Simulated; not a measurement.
Reactions of `[F][Al]([SH])[Br]`.

Calculated with an electronic-structure code (gas phase, PBE0-D4/def2-TZVP geometries, no zero-point term in ΔE). CBS: MP2 limit from def2 TZ/QZ plus the TZ coupled-cluster correction, frozen cores. This one scheme is used for every species. Elements past krypton have def2 core potentials. For Br, Ga, Sn, Te outer-core shells are correlated without core-valence functions, which leaves a few kJ/mol of doubt a bond. Scalar relativity is left out up to krypton. Each species was taken in one conformer, which may not be the lowest. Close contacts that the SMILES don't draw, and that count in the energies: H···Al 2.02 Å in `B[NH][Al]([F])[SH]`.

Task: Order these by ΔE at CCSD(T)/CBS, lowest first. (Estimate.)
A. `[F][Al]([SH])[Br]` + H₂O → `[OH][Al]([F])[Br]` + H₂S
B. `[F][Al]([SH])[Br]` + `CN(C)[SiH]` → `C[N](C)[Al]([SH])[Br]` + `F[SiH]`
C. `[F][Al]([SH])[Br]` + `CC([SiH3])[TeH]` → `[CH3][Al]([SH])[Br]` + `FC([SiH3])[TeH]`
D. `[F][Al]([SH])[Br]` + `B[NH][GaH][F]` → `B[NH][Al]([F])[SH]` + `[F][GaH][Br]`
E. `[F][Al]([SH])[Br]` + CH₄ → `[CH3][Al]([SH])[Br]` + H–F
F. `[F][Al]([SH])[Br]` + `[SnH4]` → `[F][AlH][Br]` + `[SH][SnH3]`
G. `[F][Al]([SH])[Br]` + CH₃OH → `C[O][Al]([F])[SH]` + HBr
H. `[F][Al]([SH])[Br]` + `CNC` → `C[N](C)[Al]([SH])[Br]` + H–F

Result: A (-4.6 kcal/mol), D (+0.6 kcal/mol), G (+6.7 kcal/mol), F (+11.6 kcal/mol), B (+15.1 kcal/mol), H (+20.0 kcal/mol), E (+41.9 kcal/mol), C (+57.6 kcal/mol).

Largest T1 diagnostic: 0.015, for `F[SiH]`.

Wall-clock times of runs on species here (2 to 13 atoms): PBE0-D4/def2-TZVP relaxation (22 runs), 0.6 s to 6.1 min each on 2 to 4 threads, plus one NVIDIA H100 GPU for 2 of the runs; PBE0-D4/def2-TZVP vibrational analysis (18 runs), 0.8 s to 2.8 min each on 2 to 4 threads. They ran on various AMD EPYC, Arm Neoverse and Intel Xeon processors (where recorded). Some hosts and some GPUs were shared, so the times are rough. The program was a development build.
